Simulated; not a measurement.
PBE against PBE0 for ClH3O2Si2, multiplicity 1. Each level is taken at its own relaxed geometries (where no basis is named, def2-TZVP; DFT functionals carry a dispersion term only where D3 is named).

The structure compared is the lowest at PBE0 among those that both levels reach and that pass the checks made (modes over 15 cm⁻¹, clear bonding, no singlet with degenerate open orbitals and, where defined, T1 under 0.022 for singlets or 0.03 for open shells and <S²> within 0.1 of the pure value). Its geometry at PBE0:

```xyz
8

Si     2.0565     1.1023     0.3225
O     -0.4961    -1.1032    -0.9479
Cl    -1.5289    -0.2550     1.7746
Si    -0.8660     0.2323    -0.1022
O      0.4247     1.2242     0.0931
H      2.1487    -0.4496     0.2982
H      0.1860    -1.6859    -0.6055
H     -1.9251     0.9350    -0.8327
```
Charge 0, spin multiplicity 1.

At PBE another end (O=[Si](Cl)O[SiH3]; Cs) lies 1.7 kcal/mol lower; it is left out because the other level gives no like end that passes the checks.

```csv
quantity,PBE,PBE0,PBE − PBE0
O[Si@@]1(Cl)O[SiH2]1 (C1) above O[Si@@H](Cl)O[SiH] (C1) (kcal/mol),2.1,3.4,-1.3
O[Si](O)=[SiH]Cl (C1) above O[Si@@H](Cl)O[SiH] (C1) (kcal/mol),28.1,33.4,-5.3
O/[SiH]=[Si](/O)Cl (C1) above O[Si@@H](Cl)O[SiH] (C1) (kcal/mol),29.3,35.9,-6.6
O[Si@H]1O[Si@@H]1Cl (C1) above O[Si@@H](Cl)O[SiH] (C1) (kcal/mol),2.1,3.7,-1.6
mean Cl–Si bond (Å),2.064,2.049,+0.015
mean O–H bond (Å),0.974,0.960,+0.014
mean O–Si bond (Å),1.658,1.638,+0.020
shortest Si–H bond (Å),1.476,1.466,+0.010
longest Si–H bond (Å),1.575,1.555,+0.020
highest mode (cm⁻¹),3691,3896,-205
harmonic zero-point energy (kcal/mol),22.35,23.18,-0.84
```

Energy differences are electronic, without zero-point terms. The ab initio and DFT runs are restricted. Only some starts were tried; other isomers or loose complexes may lie lower. Modes are matched by rank, not by symmetry. 

PBE0 is itself an approximate functional, so these are differences between two approximations. Differences are taken before rounding.
Bonds are judged by distance (1.2 times the sum of covalent radii, 1.32 for bridging hydrogen, 1.5 where pieces are held stiffly; atoms across a flat four-ring of two O, N, S or halogen bridges, and doubly bridged s-block atoms, are not joined).
